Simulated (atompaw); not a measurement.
Cutoff test, Rh, PAW (atompaw)

atompaw 4.2.0.5 input, output lines left out:

```
Rh 45
LDA-PW scalarrelativistic loggrid 1500 logderivrange -3 5 201
5 5 4 0 0 0
5 0 0
5 1 1
4 2 8
0 0 0
c
c
c
c
v
c
c
c
v
c
v
2
2.85 2.05 2.40 1.55
y
0.05
n
y
2.8
n
y
0.35
n
custom polynom vanderbiltortho sinc
3 0 troulliermartins
2.85
2.30
2.85
2.85
2.85
1.55
```

The pseudo-atom Hamiltonian at the reference potential is diagonalised in spherical Bessel functions j_l(qr) that vanish at 20 bohr, with q² up to the cutoff. All-electron valence levels (Ry): 5s -0.4229, 5p -0.1378, 4d -0.5740.

How do the lowest levels (Ry) of each channel move with the cutoff, and are there ghosts?

```tsv
cutoff (Ry)	s #1	s #2	p #1	p #2	d #1	f #1	f #2	Σ f·Δε (mRy)
8	-0.6104	-0.4228	-0.1376	0.0215	-0.5607	0.0860	0.2026	106.6
10	-1.2445	-0.4228	-0.1378	0.0214	-0.5712	0.0860	0.2026	22.2
12	-1.4460	-0.4229	-0.1378	0.0214	-0.5734	0.0860	0.2026	5.1
15	-1.4563	-0.4229	-1.4470	-0.1378	-0.5735	0.0860	0.2026	4.2
18	-1.4870	-0.4229	-2.3612	-0.1378	-0.5737	0.0860	0.2026	2.1
21	-1.5123	-0.4229	-2.8033	-0.1378	-0.5739	0.0860	0.2026	0.7
25	-1.5234	-0.4229	-3.0372	-0.1378	-0.5739	0.0860	0.2026	0.5
30	-1.5252	-0.4229	-3.0818	-0.1378	-0.5740	0.0860	0.2026	0.3
400	-1.5271	-0.4229	-3.0889	-0.1378	-0.5740	0.0860	0.2026	0.0
```

Result: ghost states, extra bound levels that the all-electron valence spectrum of the same l lacks: p at -42.0 eV, s at -20.8 eV (a true bound ghost makes a file unfit for plane-wave use); 10 mRy is reached at 12 Ry and 1 mRy at 21 Ry.

The atompaw run behind this took 3.9 s (wall time) on one thread (processor not recorded).
